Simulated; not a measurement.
A barrier at the coupled-cluster level

Start structure (CH₆BNS, singlet), relaxed at PBE0-D4/def2-TZVP:

B1  (0.160, -0.253, 1.094)
N2  (0.022, 0.276, -0.183)
C3  (-0.362, -0.461, -1.365)
S4  (0.643, 0.695, 2.561)
H5  (0.784, 1.903, 1.986)
H6  (-0.047, -1.416, 1.281)
H7  (0.196, 1.255, -0.346)
H8  (0.418, -0.427, -2.132)
H9  (-0.528, -1.503, -1.096)
H10  (-1.286, -0.070, -1.801)
(Å)

The step: CH₆BNS ([CH3][NH][BH][SH]) → CH₅N ([CH3][NH2]) + BHS ([BH][S]) (still joined by a long B–N bond); bonds formed: N2–H5; bonds broken: S4–H5; bonds weakened to dative contacts: B1–N2. Computed with an electronic-structure code (basis: def2-TZVPP and def2-QZVPP); correlated methods freeze the cores. Extrapolation: Hartree–Fock as exp(−7.88 √X), correlation as X^−2.97. Energies below are by CCSD(T) at an estimated basis limit (MP2 extrapolated from triple and quadruple zeta, plus CCSD(T) − MP2 in triple zeta).

Problem. What are the electronic barrier and the energy of the step, from the start structure to the end structure? (To be estimated.)

Solution. The calculation gives: Barrier 1.902 eV; step energy 0.942 eV (uphill); reverse barrier, their difference, 0.960 eV. Barrier and step energy count from the start structure, the reverse barrier from the end structure.

The saddle point: One imaginary mode of 1383i cm⁻¹.
```csv
pair,start (Å),saddle (Å),end (Å)
N2–H5,2.82,1.40,1.02
B1–N2,1.39,1.53,1.61
S4–H5,1.34,1.61,2.65
```

Zero-point energy (harmonic, PBE0-D4): ZPE is 2.129 eV at the start and 2.035 eV at the saddle, so the barrier goes from 1.902 to 1.807 eV.

First-order rate constant out of the start structure at 498 K by transition-state theory, with harmonic vibrational free energies alone and no tunnelling: ΔA‡ = 1.814 eV, so k = (kB T/h) exp(−ΔA‡/kB T) ≈ 10^-5 s⁻¹ (an order of magnitude at best: rotation, the number of equivalent paths and anharmonicity are left out).

The T1 diagnostic stays at or below 0.017.

Labels in which every atom is bracketed show which atoms are joined, not bond orders.

For scale, one of the runs: CCSD(T)/def2-TZVPP, 219 basis functions, launched by `dft run in.yaml --threads 4 --pin off --events-out ev --progress --plain --max-ram 9574MiB`. The run took 2.1 min on 4 CPU threads of an AMD EPYC (shared host), with 3.4 GiB of host memory at its peak.
